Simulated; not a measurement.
Computed with an electronic-structure code.

A structure relaxed at PBE0-D4/def2-TZVP, charge 0, multiplicity 1:

```xyz
11

C    -0.588    0.659   -1.404
Ge    0.010   -0.723   -0.192
F     1.518   -1.337   -0.831
C     0.432   -0.028    1.601
F     0.905    1.273    1.514
H    -1.567    1.034   -1.099
H     0.124    1.485   -1.389
H    -0.659    0.263   -2.417
H    -0.916   -1.951   -0.098
H     1.199   -0.647    2.074
H    -0.458   -0.027    2.239
```

Give its formula and SMILES.

C2H6F2Ge, `[CH3][GeH]([F])[CH2]F`.

Summarise the bond lengths by kind.

2 × C–Ge 1.933 to 1.969 Å; 5 × C–H 1.090 to 1.095 Å; 1 × F–Ge 1.749 Å; 1 × Ge–H 1.541 Å; 1 × C–F 1.387 Å.

Wall-clock time of a run on this molecule (11 atoms): PBE0-D4/def2-TZVP relaxation, 51 s. It ran on 4 threads of Arm Neoverse V1. The host was shared with other jobs. The program was a development build.
